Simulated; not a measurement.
Coulomb parameter of the 5f shell of the thorium ion Th2+ in the model configuration [Rn] 5f1 6d1, as a second difference U = [E(n + 0.25) + E(n - 0.25) - 2 E(n)] / (0.25)^2 with all orbitals relaxed. "Bare": the charge of the atom changes with n. "Screened": the 6d shell takes up the change at fixed total charge, which measures U(5f,5f) + U(6d,6d) - 2 U(5f,6d). Calculated with a radial shooting solver on a logarithmic mesh with Libxc functionals: scalar-relativistic Kohn-Sham, PBE, spin-unpolarised, spherical densities, point nucleus.

| case | configuration | E - E(n) (eV) |
|---|---|---|
| start | [Rn] 5f1 6d1 | 0.000 |
| bare +0.25 | [Rn] 5f1.25 6d1 | -3.091 |
| bare -0.25 | [Rn] 5f0.75 6d1 | 3.791 |
| screened +0.25 | [Rn] 5f1.25 6d0.75 | 0.050 |
| screened -0.25 | [Rn] 5f0.75 6d1.25 | 0.052 |

U(bare) = 11.197 eV, U(screened by 6d) = 1.623 eV, against the Slater integral F0(5f,5f) = 15.121 eV with frozen orbitals.

Run times: 5 timed runs behind this took 0.21 to 0.22 s of wall time each (median 0.21 s), on one thread (processor not recorded).
